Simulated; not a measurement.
Predict a relaxed structure of ZnMe(SMe) (C₂H₆SZn), charge 0, singlet, at PBE-D4/def2-SVP.


```xyz
10

Zn   -0.460    0.452   -0.623
C    -2.386    0.239   -0.532
H    -2.786    0.624    0.428
H    -2.674   -0.828   -0.622
H    -2.878    0.797   -1.355
S     1.714    0.721   -0.760
C     2.258   -0.340    0.649
H     1.867    0.016    1.622
H     3.363   -0.278    0.684
H     1.982   -1.404    0.509
```
The metal has 2 neighbours: C 1.94 Å, S 2.19 Å. This is one stationary point.

The PBE-D4/def2-SVP relaxation behind this (10 atoms in its input) needed 6.5 s on 4 threads of Arm Neoverse V1. The host was shared with other jobs. The program was a development build.
